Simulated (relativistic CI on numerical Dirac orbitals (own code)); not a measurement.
Radial Dirac CI calculation of Kr2+.

Command:

```sh
python run_levels.py task.json out
```

Input:

```
atom Kr  Z=36  charge=2  electrons=34
nucleus A=84  rms_radius_fm=4.1884
hamiltonian dirac-coulomb  breit=on  qed=on  c_scale=1
orbitals kli  potential=per-configuration
slater_scale 1
correlation none
mixing on
grid step=0.0125 r_max=49.7
scf mixing=0.9 start=green max_iterations=20 tolerance=2e-08 node_fill=0.2
configurations
  [Ar] 3d10 4s2 4p4
  [Ar] 3d10 4s 4p5
  [Ar] 3d10 4s2 4p3 4d
  [Ar] 3d10 4p6
  [Ar] 3d10 4s2 4p3 4f
end
```

Output:

```
SCF 1: [Ar] 3d10 4s2 4p4
 iter      energy (Ha)   residual   last orbital (Ha)
    1     -2774.449415   2.19e+00     -2.22621
    2     -2776.369986   1.87e+00     -1.01956
    3     -2787.374902   2.93e-01     -1.40779
    4     -2787.466560   1.06e-01     -1.33691
    5     -2787.465440   9.58e-03     -1.31623
    6     -2787.463083   1.80e-03     -1.31326
    7     -2787.463467   4.84e-05     -1.31384
    8     -2787.463476   9.88e-06     -1.31385
    9     -2787.463478   1.38e-07     -1.31385
   10     -2787.463478   5.56e-10     -1.31385
SCF 2: [Ar] 3d10 4s 4p5
 iter      energy (Ha)   residual   last orbital (Ha)
    1     -2773.821376   2.19e+00     -2.22621
    2     -2775.788245   1.90e+00     -1.00189
    3     -2786.738636   2.84e-01     -1.40455
    4     -2786.821922   1.04e-01     -1.33145
    5     -2786.820715   1.03e-02     -1.31002
    6     -2786.818282   1.70e-03     -1.30653
    7     -2786.818641   3.57e-05     -1.30711
    8     -2786.818648   6.50e-06     -1.30711
    9     -2786.818649   1.93e-07     -1.30712
   10     -2786.818649   1.37e-09     -1.30712
SCF 3: [Ar] 3d10 4s2 4p3 4d
 iter      energy (Ha)   residual   last orbital (Ha)
    1     -2773.922338   2.18e+00     -1.12095
    2     -2776.141341   1.89e+00     -0.48552
    3     -2786.680433   2.71e-01     -0.65186
    4     -2786.751109   1.02e-01     -0.61636
    5     -2786.749086   1.05e-02     -0.60633
    6     -2786.746772   1.37e-03     -0.60451
    7     -2786.747068   1.76e-05     -0.60477
    8     -2786.747063   1.09e-06     -0.60477
      ... 12 steps not shown
SCF 5: [Ar] 3d10 4s2 4p3 4f
 iter      energy (Ha)   residual   last orbital (Ha)
    1     -2774.407018   2.11e+00     -0.31928
    2     -2777.306813   1.73e+00     -0.28268
    3     -2786.376708   2.33e-01     -0.29023
    4     -2786.430320   7.07e-02     -0.28713
    5     -2786.421862   5.88e-03     -0.28603
    6     -2786.423512   8.71e-04     -0.28592
    7     -2786.423703   3.08e-05     -0.28592
    8     -2786.423709   7.47e-07     -0.28592
    9     -2786.423709   1.26e-07     -0.28592
   10     -2786.423709   2.11e-08     -0.28592
   11     -2786.423709   1.71e-10     -0.28592
orbital energies (Ha): 3s -10.8474  3p1/2 -8.5036  3p3/2 -8.2151  3d3/2 -4.1379  3d5/2 -4.0908  4s -1.8672  4p1/2 -1.3415  4p3/2 -1.3139
configuration averages (Ha): Dirac-Coulomb, Breit, QED
  4s2 4p4                      -2787.463478    1.421444    0.955749
  4s 4p5                       -2786.818649    1.421432    0.954829
  4s2 4p3 4d                   -2786.747063    1.420741    0.955804
  4p6                          -2786.063436    1.421406    0.953888
  4s2 4p3 4f                   -2786.423709    1.420898    0.955866
levels: no., configuration, term, J, E (cm-1), weight
   1 4s2 4p4                3P   2                0.0  0.97
   2 4s2 4p4                3P   1             4556.9  1.00
   3 4s2 4p4                3P   0             5301.5  0.95
   4 4s2 4p4                1D   2            17150.9  0.97
   5 4s2 4p4                1S   0            31842.7  0.93
   6 4s 4p5                 3P*  2           111407.1  0.72
   7 4s 4p5                 3P*  1           114880.6  0.71
   8 4s 4p5                 3P*  0           117002.9  0.71
   9 4s2 4p3 4d             5D*  0           131694.8  0.99
  10 4s2 4p3 4d             5D*  1           131706.6  0.99
  11 4s2 4p3 4d             5D*  2           131707.4  0.99
  12 4s2 4p3 4d             5D*  3           131713.5  0.98
  13 4s2 4p3 4d             5D*  4           131826.1  0.99
  14 4s2 4p3 4d             1P*  1           139384.9  0.64
lowest total energy -2785.130624 Ha
end: converged
```

Against the reference input this run has: node fill of the KLI weights 0.2, iteration limit 20, SCF mixing 0.9. The reference run ends at -2785.135526 Ha with Breit and QED terms.

With so few configurations and no correlation, terms lie too far apart (by 10 to 50 % or more near neutrality), their order can be wrong, and levels of other configurations are missing.
